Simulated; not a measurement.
Vertical ionisation energy (eV) of eight silicon and germanium compounds: PBE beside PBE0, computed with an electronic-structure code for isolated molecules in the bases named; differences from unrounded values. The eight are the first of their class met in an unordered collection, after screening for sound electronic states; none was chosen by its value. Functionals give these values as differences of separate SCF runs (ΔSCF), EOM-CCSD as a root; each molecule has one DFT geometry for both levels.

```tsv
molecule	basis	PBE0	PBE	difference
Si(OH)3(SH) (H4O3SSi), SMILES O[Si](O)(O)S	def2-SVPD	10.04	9.76	-0.27
F₂GeH₄OSi, SMILES F[SiH](F)[O][GeH3]	def2-SVPD	11.51	11.00	-0.52
silyloxysilylmethanol (CH₈O₂Si₂), SMILES OC[SiH2]O[SiH3]	def2-TZVPD	9.65	9.14	-0.51
C₂H₁₀ClNSi₂, SMILES C[Si@H](Cl)[C@H](N)[SiH3]	def2-SVPD	8.74	8.50	-0.24
C2H8FNSi2, SMILES [C@H](F)(/N=C\[SiH3])[SiH3]	def2-SVPD	9.52	9.25	-0.27
BrGeH3Se, SMILES [GeH3][Se]Br	def2-SVPD	8.89	8.66	-0.22
Si(F)2(Me)(NH2) (CH₅F₂NSi), SMILES [Si](N)(F)(F)C	def2-SVPD	10.75	10.53	-0.22
cyclobutylmethylsilane (C5H12Si), SMILES [SiH3]CC1CCC1	def2-SVPD	9.87	9.53	-0.35
```

PBE lies below PBE0 in 8 and above it in 0 of the eight; the mean signed difference is -0.33 and the largest -0.52 eV.
